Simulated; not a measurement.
Species: CH₂N, charge 0, doublet. CH2N (SMILES C=[N], doublet).
B3LYP-D3(BJ)/def2-TZVP minimum from the program:
```xyz
4

N      0.6782     0.2132     0.1933
C     -0.4611    -0.1449    -0.1314
H     -0.6437    -1.1146    -0.6137
H     -1.3376     0.4917     0.0492
```
Charge 0, spin multiplicity 2.

Total energies in hartree. Open shells are spin-unrestricted; no spin-orbit coupling. Cores are frozen in correlated methods. No relativity. For partners of very few electrons the exact lower level stands in for a higher one. The UHF reference of CH2N (C=[N], doublet) is spin-contaminated (<S^2> up to 0.18 over the pure value in the sets run).

```tsv
species	HF/cc-pVTZ	CCSD(T)/cc-pVTZ	HF/cc-pVQZ	CCSD(T)/cc-pVQZ	CCSDT(Q)/cc-pVTZ
1: CH2N (SMILES C=[N], doublet)	-93.46588	-93.82264	-93.47240	-93.84908	-93.82463
2: N (quartet)	-54.40069	-54.51471	-54.40372	-54.52482	-54.51507
3: C (triplet)	-37.69157	-37.78076	-37.69331	-37.78654	-37.78126
4: H (doublet)	-0.49981	-0.49981	-0.49995	-0.49995	-0.49981
```

Task: Work out the enthalpy of formation at 298 K (by atomisation, with harmonic B3LYP-D3(BJ) thermal terms and the atoms' measured values of the G2/97 table; no spin-orbit terms) in kJ/mol: take Hartree-Fock from cc-pVQZ, extrapolate the CCSD(T) correlation energy as X^-3 (X = 3, 4), and add CCSDT(Q) - CCSD(T) in cc-pVTZ. The further terms named in the bracket sum to +0.63845 hartree. 1 hartree = 2625.5 kJ/mol.

Result: 
Species 1: correlation (64·(-0.37668) - 27·(-0.35676))/37 = -0.39122; step -0.00199; E1 = -93.47240 + (-0.39122) + (-0.00199) = -93.86561
Species 2: correlation (64·(-0.12110) - 27·(-0.11402))/37 = -0.12627; step -0.00036; E2 = -54.40372 + (-0.12627) + (-0.00036) = -54.53035
Species 3: correlation (64·(-0.09323) - 27·(-0.08919))/37 = -0.09618; step -0.00050; E3 = -37.69331 + (-0.09618) + (-0.00050) = -37.78999
Species 4: correlation (64·(0.00000) - 27·(0.00000))/37 = 0.00000; step +0.00000; E4 = -0.49995 + (0.00000) + (+0.00000) = -0.49995
+1·E1 -1·E2 -1·E3 -2·E4 +0.63845 = 0.09308 hartree = 244.4 kJ/mol. Measured: 57.0 kcal/mol, 238.6 kJ/mol (Active Thermochemical Tables 1.112 (ions: stationary electron), as tabulated in the package chemicals); atomic spin-orbit terms, which the calculations lack, would raise the computed values. The composite differs from it by +5.8 kJ/mol; core, relativistic and spin-orbit terms are not in it.
